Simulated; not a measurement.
The gradient vanishes at this geometry of Al2H4N.

```xyz
7

Al    -0.0119     0.6556    -0.0791
Al     2.2392    -0.3046     0.7219
N     -1.4802    -0.3278    -0.0270
H     -0.2267     2.1942    -0.4045
H      3.4085    -0.9368    -0.1654
H     -1.5300    -1.3088     0.1728
H     -2.3990     0.0282    -0.2186
```
Charge 0, spin multiplicity 2.

Is this stationary point a minimum or a saddle point for r2SCAN0/def2-TZVP, unrestricted as run? Give the evidence from the Hessian.

Minimum. Vibrational wavenumbers (cm⁻¹): 124, 162, 255, 324, 411, 436 (the lowest ones). Another start of this set ends 17.6 kcal/mol lower at this level ([AlH][NH][AlH2]; Cs). At this point <S²> = 0.77.
